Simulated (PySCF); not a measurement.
# 29Si chemical shifts

Level of theory: GFN2-xTB geometry, GIAO PBE0/pcSseg-1 shieldings, in PySCF 2.14.0 with density-fitted response routines (no solvent, one averaged value for each set of equivalent atoms, relativity neglected, one conformer).

Shieldings were converted by a linear fit to measured shifts: 29Si: δ = 279.94 − 0.822σ (rms 8.9 ppm, 72 shifts, 25.8 ppm with the 6 outliers that the fit left out vs TMS, solution or neat liquid). Occasional misses reach two or three times the rms, and more in compound classes unlike the fitted ones.

Task: Give the 29Si shifts of `O=CN[SiH2]O[Si@H]1C=C[SiH2]N1`, `[SiH3][SiH2]O[C@]12C[C@H]1C2`, `CO[Si@@H]1CC[C@H]1F`, `CO[SiH2][C@H]([SiH3])[SiH2][SiH3]`.

Result: 
```
                                                             compound                                              environment  δ (ppm)
[O:1]=[CH:2][NH:3][SiH2:4][O:5][Si@H:6]1[CH:7]=[CH:8][SiH2:9][NH:10]1  Si6: silicon bonded to C, N, O, H, in a 5-membered ring    -29.4
[O:1]=[CH:2][NH:3][SiH2:4][O:5][Si@H:6]1[CH:7]=[CH:8][SiH2:9][NH:10]1   Si9: silicon bonded to C, N, 2 H, in a 5-membered ring    -36.6
[O:1]=[CH:2][NH:3][SiH2:4][O:5][Si@H:6]1[CH:7]=[CH:8][SiH2:9][NH:10]1                         Si4: silicon bonded to N, O, 2 H    -38.0
                 [SiH3:1][SiH2:2][O:3][C@:4]12[CH2:5][C@H:6]1[CH2:7]2                        Si2: silicon bonded to O, Si, 2 H    -30.0
                 [SiH3:1][SiH2:2][O:3][C@:4]12[CH2:5][C@H:6]1[CH2:7]2                           Si1: silicon bonded to Si, 3 H   -105.2
                                                  CO[Si@@H]1CC[C@H]1F        silicon bonded to 2 C, O, H, in a 4-membered ring     -4.7
                [CH3:1][O:2][SiH2:3][C@H:4]([SiH3:5])[SiH2:6][SiH3:7]                         Si3: silicon bonded to C, O, 2 H    -17.1
                [CH3:1][O:2][SiH2:3][C@H:4]([SiH3:5])[SiH2:6][SiH3:7]                        Si6: silicon bonded to C, Si, 2 H    -66.7
                [CH3:1][O:2][SiH2:3][C@H:4]([SiH3:5])[SiH2:6][SiH3:7]                            Si5: silicon bonded to C, 3 H    -69.7
                [CH3:1][O:2][SiH2:3][C@H:4]([SiH3:5])[SiH2:6][SiH3:7]                           Si7: silicon bonded to Si, 3 H   -100.2
```

Task: Order these by 29Si shift, lowest first.
A. C#C[Si@]1(C)C[C@@H](N=C)C1
B. [H]/N=C\C=C1\CC=C[SiH2]C1
C. C[C@@H]1C[C@@H](F)[SiH2]O1

Result: B (-42.9 ppm, silicon bonded to 2 C, 2 H, in a 6-membered ring), A (-28.5 ppm, silicon bonded to 4 C, in a 4-membered ring), C (-8.9 ppm, silicon bonded to C, O, 2 H, in a 5-membered ring).

Run times: 7 timed runs behind this (PBE0/pcSseg-1 NMR shielding; inputs of 16 to 21 atoms) took 30 s to 3.5 min of wall time each (median 75 s), on one thread of various Arm Neoverse and Intel Xeon processors (where recorded). Some hosts were shared, so the times are rough.
